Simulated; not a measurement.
`[F][GeH2][SH]` + `CC(Cl)[SiH2]N` → `C[CH](Cl)[GeH2][F]` + `N[SiH2]S`  (redistribution)

Isolated molecules relaxed with PBE0-D4/def2-TZVP; ΔE leaves out vibrations. CCSD(T)/CBS is the MP2 limit (def2-TZVPP, def2-QZVPP) plus CCSD(T) − MP2 in def2-TZVPP, frozen cores. Functionals use def2-TZVPP. B3LYP here is the variant with VWN-RPA as its local correlation; programs differ in this. For Ge outer-core shells are correlated without core-valence functions, which leaves a few kJ/mol of doubt a bond. Scalar relativity is left out up to krypton. One conformer a species, not always the lowest.

| level | ΔE (eV) |
| --- | --- |
| PBE0-D4 | -0.01 |
| ωB97X-V | -0.01 |
| PBE0 | -0.02 |
| B3LYP | -0.01 |

(1) What does CCSD(T)/CBS give? (An estimate is asked.)

Largest T1 diagnostic among the species: 0.012.

Results:

(1) The program gave: -0.06 eV. The listed levels differ from it by 0.05, 0.05, 0.04, 0.05 eV.

CCSD(T)/CBS has its own doubt, a few kJ/mol and more with outer-core shells, so smaller differences from it don't rank the levels.

Wall-clock times of runs on species here (6 to 13 atoms): PBE0-D4/def2-TZVPP single point (4 runs), 2 to 6.5 s each on 2 to 4 threads; PBE0-D4/def2-TZVP vibrational analysis (2 runs), 48 to 75 s each on 2 threads. They ran on various AMD EPYC and Arm Neoverse processors (where recorded). Some hosts were shared, and the program was a development build.
